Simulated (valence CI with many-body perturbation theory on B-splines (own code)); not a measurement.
**Og⁶⁷⁺: one-electron terms**

Level of theory: relativistic CI+MBPT: five valence electrons over a frozen Dirac-Fock core [Kr] 4d10, a basis of 7 s, 7 p, 7 d, 7 f, 4 g, 2 h functions for each j, with the one-electron correlation potential Σ1, the two-electron term Σ2, the three-electron term Σ3, Breit, model QED; selected CI, second order for the rest, scaled by the run's own slope (own B-spline code, finite nucleus).

No measured spectrum was set against this ion. As an estimate, large intervals hold to a few tenths of a per cent, small ones and those within an open d or f shell to about a per cent. Among the levels kept, up to 980 cm⁻¹ of a level comes from second order outside the variational space, and about a tenth of that is noise between levels of different J, which matters for small intervals. Only levels of the ground parity were solved; by the run's estimate the other parity begins above the list, which can be wrong where configurations are misplaced. The start configuration was taken from a lighter ion of the sequence.

These are the spectroscopic orbitals of the CI (the correlating ones are not listed), shaped by the core and the other valence electrons. h is the expectation value of the core's Dirac-Fock operator, without the valence repulsion; Σ1 is computed up to l = 3 at one energy for each symmetry, that of its lowest orbital but kept below the first core excitation, so for empty shells it is not the orbital's own correlation shift; Breit and QED include the response of the core.

```tsv
Orbital	h (hartree)	Σ1 (cm⁻¹)	Breit (cm⁻¹)	QED (cm⁻¹)	⟨r⟩ (bohr)
5s1/2	-155.96	-24351	42782	26763	0.3574
6s1/2	-100.16	-8494	21012	13585	0.5580
7s1/2	-69.873	-4278	11923	7941	0.8008
5p1/2	-151.41	-25193	64372	6964	0.3565
6p1/2	-97.736	-9044	32980	3657	0.5588
7p1/2	-68.422	-4576	18403	2146	0.8054
5p3/2	-132.59	-15329	23681	6874	0.4110
6p3/2	-87.883	-6623	12934	3823	0.6237
7p3/2	-62.59	-3577	9362	2313	0.8823
5d3/2	-125.76	-17430	22051	-615	0.4074
6d3/2	-84.135	-7532	12384	-300	0.6259
7d3/2	-60.318	-4088	7561	-169	0.8904
5d5/2	-122.57	-15773	14989	411	0.4195
6d5/2	-82.407	-6898	8357	269	0.6401
7d5/2	-59.271	-3754	5234	177	0.9070
4f5/2	-188.72	-33858	22413	-4001	0.2076
5f5/2	-114.99	-18342	10156	-1407	0.4017
4f7/2	-186.39	-31517	10389	-2371	0.2119
5f7/2	-113.99	-17282	5038	-763	0.4062
5g7/2	-107.33		1184	-649	0.3746
5g9/2	-106.97		-844	-370	0.3769
```

Among the shells of the start configuration 4f5, Σ1 is largest in size for 4f5/2, where it is 0.082 % of h.

Lowest root of each symmetry, sizes in configuration state functions:

```tsv
J	Parity	Roots	Reference	Variational	Second order	Change by selected CI (cm⁻¹)	Change by second order (cm⁻¹)
1/2	odd	10	47	26488	11881	-12661	-21
3/2	odd	21	88	26184	45764	-12099	-287
5/2	odd	27	114	25244	198789	-13026	-374
7/2	odd	30	125	24097	86504	-11351	-603
9/2	odd	29	121	23827	89349	-11747	-973
11/2	odd	26	106	23588	82452	-11833	-819
13/2	odd	20	81	23381	68479	-11595	-780
15/2	odd	16	59	24686	49366	-11095	-487
17/2	odd	9	36	24358	31145	-10295	-155
19/2	odd	5	20	24333	14400	-10496	-52
21/2	odd	3	9	21148	3893	-10211	-4
23/2	odd	1	3	10568	4115	-10007	-6
```

Cost: the run behind this took 4.1 min of wall time on one thread of Intel Xeon at 2.3 GHz. The host was shared with other jobs.
